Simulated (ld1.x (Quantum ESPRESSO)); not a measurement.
Building the TM potential for Yb (Z = 70) (Wu–Cohen, scalar-relativistic).

ld1.x (Quantum ESPRESSO) 7.5 was run on this input:

```
&input
   title='Yb', zed=70., rel=1, dft='WC', iswitch=3,
   config='[Xe] 4f14 5d0 6s1.75 6p0.25',
   nld=4, rlderiv=2.50, eminld=-6.0, emaxld=5.0, deld=0.02
 /
 &inputp
   pseudotype=2, tm=.true., lloc=1,
   nlcc=.true., rcore=1.05,
   file_pseudopw='Yb.UPF', file_wfcaegen='ae.wfc', file_wfcncgen='nc.wfc', file_beta='beta', file_chi='chi'
 /
4
5S  1  0   2.00   0.00  1.70  1.70  0.0
5D  3  2   0.00   0.00  2.30  2.30  0.0
4F  4  3  14.00   0.00  1.15  1.15  0.0
5P  2  1   6.00   0.00  1.50  1.50  0.0
 &test
   configts(1)='4f14 5s2 5p6 5d0 6s1.75 6p0.25'
 /
```

Command:

```bash
ld1.x < Yb.in > Yb.out
```

Resulting log (shortened: banner, matrices, multipoles, cross overlaps and the repeated all-electron block are left out):

```
Program LD1 v.7.5
     --------------------------- All-electron run ----------------------------

     Yb
     scalar relativistic calculation

     atomic number is 70.00
     dft =WC   lsd =0 sic =0 latt =0  beta=0.20 tr2=1.0E-14
     Exchange-correlation= WC
                           (   1   4  11   4   0   0   0)
     mesh =1269 r(mesh) =  99.63413 a.u. xmin = -7.00 dx = 0.01250
     1 Ry =  13.60569312 eV, c = 137.03599908

     n l     nl                  e(Ry)          e(Ha)          e(eV)
     1 0     1S 1( 2.00)     -4501.0951     -2250.5475    -61240.5184
     2 0     2S 1( 2.00)      -762.6080      -381.3040    -10375.8107
     2 1     2P 1( 6.00)      -672.1523      -336.0761     -9145.0973
     3 0     3S 1( 2.00)      -171.9011       -85.9506     -2338.8339
     3 1     3P 1( 6.00)      -144.6368       -72.3184     -1967.8833
     4 0     4S 1( 2.00)       -33.8303       -16.9151      -460.2844
     4 1     4P 1( 6.00)       -24.8811       -12.4405      -338.5246
     3 2     3D 1(10.00)      -111.4330       -55.7165     -1516.1228
     5 0     5S 1( 2.00)        -4.0711        -2.0356       -55.3906
     5 1     5P 1( 6.00)        -2.0493        -1.0246       -27.8818
     4 2     4D 1(10.00)       -13.1040        -6.5520      -178.2894
     4 3     4F 1(14.00)        -0.2544        -0.1272        -3.4608
     5 2     5D 1( 0.00)        -0.0705        -0.0353        -0.9594
     6 0     6S 1( 1.75)        -0.3073        -0.1536        -4.1807
     6 1     6P 1( 0.25)        -0.0930        -0.0465        -1.2647

     final scf error:  8.2E-15 reached in  40 iterations

     Etot =  -28117.430652 Ry,  -14058.715326 Ha, -382557.132856 eV

     Ekin =   30645.004535 Ry,   15322.502267 Ha,  416946.527456 eV
     Encl =  -69219.570724 Ry,  -34609.785362 Ha, -941780.237378 eV
     Eh   =   11040.530013 Ry,    5520.265006 Ha,  150214.063266 eV
     Exc  =    -583.394475 Ry,    -291.697238 Ha,   -7937.486200 eV

     normalization and overlap integrals

     s(1S/1S) =  1.000000  <r> =   0.0197  <r2> =    0.0005  r(max) =   0.0123
     s(2S/2S) =  1.000000  <r> =   0.0833  <r2> =    0.0082  r(max) =   0.0708
     s(2P/2P) =  1.000000  <r> =   0.0741  <r2> =    0.0067  r(max) =   0.0572
     s(3S/3S) =  1.000000  <r> =   0.2168  <r2> =    0.0537  r(max) =   0.1997
     s(3P/3P) =  1.000000  <r> =   0.2163  <r2> =    0.0542  r(max) =   0.1972
     s(4S/4S) =  1.000000  <r> =   0.4879  <r2> =    0.2688  r(max) =   0.4557
     s(4P/4P) =  1.000000  <r> =   0.5183  <r2> =    0.3058  r(max) =   0.4790
     s(3D/3D) =  1.000000  <r> =   0.1961  <r2> =    0.0451  r(max) =   0.1595
     s(5S/5S) =  1.000000  <r> =   1.2080  <r2> =    1.6463  r(max) =   1.0661
     s(5P/5P) =  1.000000  <r> =   1.4502  <r2> =    2.4046  r(max) =   1.2386
     s(4D/4D) =  1.000000  <r> =   0.5601  <r2> =    0.3645  r(max) =   0.4912
     s(4F/4F) =  1.000000  <r> =   0.7904  <r2> =    0.8821  r(max) =   0.4851
     s(5D/5D) =  1.000000  <r> =   3.6679  <r2> =   17.8940  r(max) =   2.0678
     s(6S/6S) =  1.000000  <r> =   3.8747  <r2> =   17.1407  r(max) =   3.2838
     s(6P/6P) =  1.000000  <r> =   5.7340  <r2> =   38.3938  r(max) =   4.5449

     ------------------------ End of All-electron run ------------------------

     --------------------- Generating NC pseudopotential ---------------------

      Generating local pot.: lloc=1, matching radius rcloc =   1.5000

      Computing core charge for nlcc:

       r > 1.05 : true rho core
       r < 1.05 : rho core = a sin(br)/r    a=   6.44  b=   2.65

      Integrated core pseudo-charge :   4.99

      Wfc   5S  rcut= 1.693  Using Troullier-Martins method

      Wfc   5D  rcut= 2.285  Using Troullier-Martins method

      Wfc   4F  rcut= 1.164  Using Troullier-Martins method

     ------------------- End of pseudopotential generation -------------------

     Computing logarithmic derivative in   2.50998
     Computing logarithmic derivative in   2.50998
     Computing the partial wave expansion
     R is outside the sphere for l=    0 j= 0.00
       no projector for channel:   1
     R is outside the sphere for l=    2 j= 0.00
     R is outside the sphere for l=    3 j= 0.00

     ---------------------- Testing the pseudopotential ----------------------

     Yb
     scalar relativistic calculation

     atomic number is 70.00   valence charge is 24.00
     dft =WC   lsd =0 sic =0 latt =0  beta=0.20 tr2=1.0E-14
     mesh =1269 r(mesh) =  99.63413 xmin = -7.00 dx = 0.01250

     n l     nl             e AE (Ry)        e PS (Ry)    De AE-PS (Ry)
     4 3     4F   1(14.00)       -0.25437       -0.25436       -0.00001
     1 0     5S   1( 2.00)       -4.07113       -4.07113        0.00000
     2 1     5P   1( 6.00)       -2.04928       -2.04930        0.00002
     3 2     5D   1( 0.00)       -0.07051       -0.07051       -0.00000
     2 0     6S   1( 1.75)       -0.30728       -0.32659        0.01932  !
     3 1     6P   1( 0.25)       -0.09295       -0.09344        0.00049

     eps = 9.9E-15  iter = 19

     Etot =  -28117.430652 Ry,  -14058.715326 Ha, -382557.132856 eV
     Etotps =  -482.455068 Ry,    -241.227534 Ha,   -6564.135596 eV

     Ekin =     542.159093 Ry,     271.079546 Ha,    7376.450243 eV
     Encl =    -968.151721 Ry,    -484.075860 Ha,  -13172.375211 eV
     Ehrt =     463.999133 Ry,     231.999566 Ha,    6313.029808 eV
     Ecxc =     -53.136888 Ry,     -26.568444 Ha,    -722.964189 eV
     (Ecc =      -4.728954 Ry,      -2.364477 Ha,     -64.340691 eV)
     Epseu=    -467.324685 Ry,    -233.662342 Ha,   -6358.276247 eV

     ---------------------- End of pseudopotential test ----------------------
```

ld1.x takes every shell without a wave as core, so the model core holds the 6p, 6s electrons as well and exchange and correlation see them twice. This cancels in the reference configuration, but the file is broken for other ones, and its errors say nothing about a proper core correction.

Generation and configuration tests took about 9.2 s on one core of a shared server CPU.
